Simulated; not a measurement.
A set of 12 reactions (redistribution), with CCSD(T)/CBS values in kJ/mol:

| reaction | ΔE |
| --- | --- |
| `[CH3][Al]([C]#N)[C]#N` + `N#C[SiH3]` → `[CH3][AlH][C]#N` + `N#C[SiH2]C#N` | 44.8 |
| `O[SiH2]C#[C][GeH2][OH]` + `O[SiH2]C[SiH](O)Cl` → `[OH][GeH2][CH2][SiH](O)Cl` + `O[SiH2]C#C[SiH2]O` | -9.4 |
| `[CH3][Y]([CH3])[OH]` + `C[B-]1(F)OC(C(F)(F)F)=CC(C(F)(F)F)=[O+]1` → `[CH3][Y]([CH3])[CH3]` + `O[B-]1(F)OC(C(F)(F)F)=CC(C(F)(F)F)=[O+]1` | 103.7 |
| `[SiH3][O][AlH][SiH3]` + `B/C=C/CF` → `B/C=[CH]/[AlH][SiH3]` + `FCO[SiH3]` | 194.8 |
| `B[BH][GeH3]` + `BN[SiH2]C` → `B[NH][GeH3]` + `BB[SiH2]C` | 59.8 |
| `[CH3][GeH2][BH][AlH2]` + `CC[SiH2]C` → `CC[BH][AlH2]` + `C[SiH2][GeH2][CH3]` | -17.6 |
| `[NH2][Cd][F]` + `CO[SiH2]S[SiH2]OC` → `C[O][Cd][NH2]` + `CO[SiH2]S[SiH2]F` | 3.5 |
| `[SiH3][O][AlH][SiH3]` + `CNBO` → `C[NH][AlH][O][SiH3]` + `OB[SiH3]` | 54.7 |
| `[SiH3][O][AlH][SiH3]` + `FC[S][AlH][F]` → `[F][AlH][S][SiH3]` + `F[CH2][AlH][O][SiH3]` | -62.9 |
| `C[SiH2]C[SiH2]F` + `OB(O)[Te][SiH3]` → `C[SiH2][Te]B(O)O` + `F[SiH2]C[SiH3]` | -1.6 |
| `B[BH][GeH3]` + `BC(C)(C)O` → `BC(B)(C)O` + `C[BH][GeH3]` | -14.9 |
| `OCB1[SiH2][SiH2]1` + `[CH3][SbH][NH2]` → `CB1[SiH2][SiH2]1` + `[NH2][SbH][CH2]O` | 10.6 |

Gas-phase electronic energies from the program, PBE0-D4/def2-TZVP geometries. CBS: MP2 limit from def2 TZ/QZ plus the TZ coupled-cluster correction, frozen cores. This one scheme is used for every species. Double bonds are as drawn, so ΔE can hold a change between cis and trans. Functionals use def2-TZVPP. B3LYP here is the variant with VWN-RPA as its local correlation; programs differ in this. def2 core potentials past Kr. For Cd, Ge, Sb, Te, Y outer-core shells are correlated without core-valence functions, which leaves a few kJ/mol of doubt a bond. Scalar relativity is left out up to krypton. One conformer a species, not always the lowest. Close contacts that the SMILES don't draw, and that count in the energies: Al···F 1.96 Å in `FC[S][AlH][F]`; O···B 1.66 Å in `BC(C)(C)O`.

(1) Give the mean, mean absolute and largest difference (level minus CCSD(T)/CBS, kJ/mol) for: r2SCAN-D4, B3LYP-D4, ωB97X-V, ωB97M-V, B2PLYP, PBE, HF/def2-TZVPP, MP2/def2-TZVPP, SCS-MP2/def2-TZVPP, CCSD/def2-TZVPP, MP2/def2-QZVPP, SCS-MP2/def2-QZVPP, MP2/CBS(def2), CCSD/CBS(def2). (Estimate.)

The largest T1 diagnostic in the set is 0.016, for `[NH2][Cd][F]` (customary mark 0.02).

CCSD(T)/CBS is a level of theory with its own doubt, and the functionals carry their triple-zeta basis error, so these figures describe this set and don't rank the functionals.

Results:

(1) The calculation gave: 
```json
{"level": "r2SCAN-D4", "mean": "0.3", "mean absolute": "3.0", "largest": "-9.6"}
{"level": "B3LYP-D4", "mean": "-0.5", "mean absolute": "2.7", "largest": "-6.2"}
{"level": "ωB97X-V", "mean": "0.5", "mean absolute": "2.8", "largest": "-4.7"}
{"level": "ωB97M-V", "mean": "-0.6", "mean absolute": "2.1", "largest": "4.1"}
{"level": "B2PLYP", "mean": "-0.5", "mean absolute": "2.0", "largest": "-4.9"}
{"level": "PBE", "mean": "-1.5", "mean absolute": "5.4", "largest": "11.3"}
{"level": "HF/def2-TZVPP", "mean": "0.3", "mean absolute": "4.5", "largest": "-11.4"}
{"level": "MP2/def2-TZVPP", "mean": "-1.0", "mean absolute": "2.7", "largest": "-7.5"}
{"level": "SCS-MP2/def2-TZVPP", "mean": "-0.7", "mean absolute": "2.7", "largest": "-6.2"}
{"level": "CCSD/def2-TZVPP", "mean": "0.2", "mean absolute": "1.9", "largest": "4.6"}
{"level": "MP2/def2-QZVPP", "mean": "-1.0", "mean absolute": "3.2", "largest": "-8.5"}
{"level": "SCS-MP2/def2-QZVPP", "mean": "-0.6", "mean absolute": "2.6", "largest": "-6.8"}
{"level": "MP2/CBS(def2)", "mean": "-1.0", "mean absolute": "3.6", "largest": "-10.5"}
{"level": "CCSD/CBS(def2)", "mean": "0.2", "mean absolute": "1.0", "largest": "-2.9"}
```

Wall times of runs on species here (5 to 20 atoms): PBE0-D4/def2-TZVPP single point (45 runs), 0.65 to 8 s each on 2 to 11 threads, plus one NVIDIA H100 GPU for 9 of the runs; r2SCAN-D4/def2-TZVPP single point (45 runs), 1.4 to 8 s each on 2 to 11 threads, plus one NVIDIA H100 GPU for 9 of the runs; B97M-V/def2-TZVPP single point (29 runs), 2.1 to 16 s each on 2 to 11 threads, plus one NVIDIA H100 GPU for 3 of the runs; CCSD(T)/def2-QZVPP single point (3 runs), 7 to 58 s each on 2 to 4 threads, plus one NVIDIA H100 GPU for 2 of the runs; PBE0-D4/def2-TZVP relaxation (45 runs), 4.7 s to 2.8 min each on 2 to 11 threads, plus one NVIDIA H100 GPU for 9 of the runs; PBE0-D4/def2-TZVP vibrational analysis (26 runs), 17 s to 4.1 min each on 2 to 4 threads. They ran on various AMD EPYC, Arm Neoverse and Intel Xeon processors (where recorded). Some hosts and some GPUs were shared, so the times are rough. The program was a development build.
